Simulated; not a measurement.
Reaction (ligand exchange at the Al–S bond): `C[S][Al]([OH])[SiH3]` + H–F → `[OH][Al]([F])[SiH3]` + CH₃SH

Gas-phase electronic energies from the program, PBE0-D4/def2-TZVP geometries. CCSD(T)/CBS adds triple-zeta CCSD(T) − MP2 to the extrapolated MP2 energy (def2 sets, frozen cores). This one scheme is used for every species. DFT in def2-TZVPP. B3LYP here is the variant with VWN-RPA as its local correlation; programs differ in this. One conformer a species, not always the lowest.

CCSD(T)/CBS gives -78.3 kJ/mol.

Task: Another level gave -80.9 kJ/mol. Which?
A. B2PLYP/def2-TZVPP
B. B3LYP/def2-TZVPP
C. CCSD(T)/def2-TZVPP
D. HF/def2-TZVPP

Result: C. CCSD(T)/def2-TZVPP -80.9, HF/def2-TZVPP -102.8, B3LYP -97.0, B2PLYP -91.3 kJ/mol.

Largest T1 diagnostic among the species: 0.013.

In def2-TZVPP, CCSD(T) changes the Hartree–Fock value by +21.9 kJ/mol (the triples alone add +5.1 kJ/mol) and MP2 changes it by +24.8 kJ/mol. The D4 term adds +12.2 kJ/mol with B3LYP and +7.1 kJ/mol with PBE0; it sums over pairs of atoms, weighted by their polarisabilities, and B3LYP, whose exchange is more repulsive, gets the larger term.

CCSD(T)/CBS has its own doubt, a few kJ/mol and more with outer-core shells, so smaller differences from it don't rank the levels.

Wall-clock times of runs on species here (2 to 12 atoms): PBE0-D4/def2-TZVPP single point (4 runs), 0.15 to 3.9 s each; CCSD(T)/def2-TZVPP single point (4 runs), 0.25 s to 3.1 min each. They ran on 2 to 4 threads of various Arm Neoverse and Intel Xeon processors (where recorded). Some hosts were shared, and the program was a development build.
